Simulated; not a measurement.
The numbers below are computed, except where a source is named.
Task: All-electron atom: the rutherfordium ion Rf4+ in [Rn] 5f14. Level of theory: Dirac Kohn-Sham, exchange-only PBE, spin-unpolarised, spherical densities, finite nucleus; Fermi nuclear charge, rms radius 5.95 fm (estimated from 0.836 A^(1/3) + 0.57 fm) (a radial shooting solver on a logarithmic mesh with Libxc functionals). Some entries of the table are withheld. Estimate them.

orbital  occ.  eigenvalue (Ry)  <r> (bohr)
1s1/2       2        -11551.06     0.01125
2s1/2       2        -2268.385     0.04625
2p1/2       2        -2201.566     0.03662
2p3/2       4        -1672.976     0.04863
3s1/2       2        -596.1623      0.1214
3p1/2       2        -564.4520      0.1130
3p3/2       4        -438.8361      0.1344
3d3/2       4        -389.0844      0.1151
3d5/2       6        -365.7479      0.1211
4s1/2       2        -164.3713      0.2613
4p1/2       2              (1)      0.2575
4p3/2       4              (2)      0.2977
4d3/2       4        -90.99783      0.2904
4d5/2       6        -84.99471      0.3016
4f5/2       6        -53.86209      0.2826
4f7/2       8        -52.15632      0.2879
5s1/2       2        -40.97433      0.5260
5p1/2       2        -34.57465      0.5390
5p3/2       4        -25.27412      0.6223
5d3/2       4        -15.93035      0.6732
5d5/2       6        -14.57247      0.7008
6s1/2       2         -8.35969       1.141
6p1/2       2              (3)       1.250
6p3/2       4              (4)       1.499
5f5/2       6         -4.11146         (5)
5f7/2       8         -3.89025         (6)

Result: 
(1) 4p1/2 eigenvalue (Ry): -149.3217
(2) 4p3/2 eigenvalue (Ry): -114.6276
(3) 6p1/2 eigenvalue (Ry): -6.35376
(4) 6p3/2 eigenvalue (Ry): -4.80636
(5) 5f5/2 <r> (bohr): 0.9209
(6) 5f7/2 <r> (bohr): 0.9483

The calculation behind this took 0.32 s of wall time on one thread (processor not recorded).
